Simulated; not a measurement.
The numbers below are computed, except where a source is named.
Charge is removed step by step from the 6p level of neutral einsteinium, starting from [Rn] 5f11 7s2. Level of theory: scalar-relativistic Kohn-Sham, SCAN, spin-unpolarised, spherical densities, finite nucleus; meta-GGA in the generalised Kohn-Sham scheme; Fermi nuclear charge, rms radius 5.85 fm (estimated from 0.836 A^(1/3) + 0.57 fm) (a radial shooting solver on a logarithmic mesh with Libxc functionals).

removed (e)  E - E(0) (eV)  eigenvalue (eV)
0                    0.000          -24.945
0.2                  5.175          -26.936
0.6                 16.757          -31.138
0.7                 19.919          -32.228
0.9                 26.574          -34.452

The mean slope of the eigenvalue, de/dn, is 10.6 eV per electron.

Run times: 5 timed runs behind this took 0.36 to 1.3 s of wall time each (median 0.47 s), on one thread (processor not recorded).
